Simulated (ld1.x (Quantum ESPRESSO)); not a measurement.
## Varying the TM semilocal potential for Np (Z = 93)

Base potential:

```json
{
 "Element": "Np (Z = 93)",
 "Generator": "ld1.x (Quantum ESPRESSO) 7.5",
 "Type": "norm-conserving Troullier–Martins (semilocal form)",
 "Functional": "LDA (PZ)",
 "Relativity": "scalar-relativistic",
 "Frozen core": "[Xe] 4f14 5d10",
 "Valence charge": "15",
 "Reference configuration": "5f4 6s2 6p6 6d1 7s0 7p0 (charge +2)",
 "Partial waves": "6s (bound): rc 1.55 bohr; 6d (bound): rc 3.40 bohr; 5f (bound): rc 1.00 bohr; 6p (bound): rc 2.15 bohr",
 "Local potential": "the p channel",
 "Core correction": "a·sin(br)/r model core, default radius (core density twice the valence density)"
}
```

Cutoffs, loose and tight: the cutoffs (Ry, on a coarse ladder) from which the occupation-weighted sum of valence levels, in a spherical-Bessel basis at the reference potential, stays within 10 and 1 mRy of its value at 400 Ry. They do not see the model core or the augmentation charge, which bear on the density cutoff. Test errors are all-electron minus pseudo excitation energies from the reference, over the configurations 5f4 6s2 6p6 6d1 7s2 7p0; 5f4 6s2 6p6 6d1 7s1 7p0; 5f4 6s2 6p6 6d0 7s0 7p0; 5f3 6s2 6p6 6d0 7s0 7p0; 5f4 6s2 6p6 6d1 7s0 7p1; 5f3 6s2 6p6 6d1 7s2 7p0; 5f4 6s2 6p6 6d2 7s1 7p0 (two spin-polarised tests are not counted in the largest error). A dash means not determined; rows that change the core or the reference have their own tests. The largest error is taken over the tests solved by every variant that gives reliable tests at all: 5f3 6s2 6p6 6d0 7s0 7p0; 5f3 6s2 6p6 6d1 7s2 7p0; 5f4 6s2 6p6 6d0 7s0 7p0; 5f4 6s2 6p6 6d1 7s1 7p0; 5f4 6s2 6p6 6d1 7s2 7p0; 5f4 6s2 6p6 6d2 7s1 7p0.

Cutoffs are not given where the Bessel-basis levels miss the radial ones by over 6 mRy, ghosts where they miss by over 20 mRy; a channel whose overlap is not positive is not tested.

A semilocal file is local in each channel, so a ghost entry of none says nothing of the separable form that plane-wave codes build from it.

```tsv
change	outcome	cutoff, loose	cutoff, tight	bound ghosts	largest test error (meV)
base	generated	180 Ry	230 Ry	none	+315
wave 5f (bound): rc 1.00 bohr becomes 5f (bound): rc 0.64 bohr	generated	–	–	not determined	+345
wave 5f (bound): rc 1.00 bohr becomes 5f (bound): rc 0.74 bohr	generated	–	–	not determined	+330
wave 5f (bound): rc 1.00 bohr becomes 5f (bound): rc 0.82 bohr	generated	over 300 Ry	over 300 Ry	none	+323
wave 5f (bound): rc 1.00 bohr becomes 5f (bound): rc 0.92 bohr	generated	230 Ry	260 Ry	none	+318
wave 5f (bound): rc 1.00 bohr becomes 5f (bound): rc 1.02 bohr	generated	160 Ry	200 Ry	none	+315
wave 5f (bound): rc 1.00 bohr becomes 5f (bound): rc 1.12 bohr	generated	140 Ry	180 Ry	none	+313
wave 5f (bound): rc 1.00 bohr becomes 5f (bound): rc 1.24 bohr	generated	140 Ry	160 Ry	none	+313
wave 5f (bound): rc 1.00 bohr becomes 5f (bound): rc 1.30 bohr	generated	120 Ry	140 Ry	none	+314
wave 5f (bound): rc 1.00 bohr becomes 5f (bound): rc 1.40 bohr	generated	110 Ry	140 Ry	none	+315
wave 5f (bound): rc 1.00 bohr becomes 5f (bound): rc 1.52 bohr	generated	110 Ry	120 Ry	none	+319
```

Reading the sweep of the f radius (base included, trends over the rows without a ghost): The loose cutoff falls from 230 Ry at 0.92 to 110 Ry at 1.52 bohr. A larger radius leaves more room for a smooth pseudo-wave, so fewer plane waves are needed; a smaller one forces it to follow the all-electron wave where it bends sharply.

Run times: 11 timed runs behind this took 2.9 to 3.1 s of wall time each (median 2.9 s), on one thread (processor not recorded).
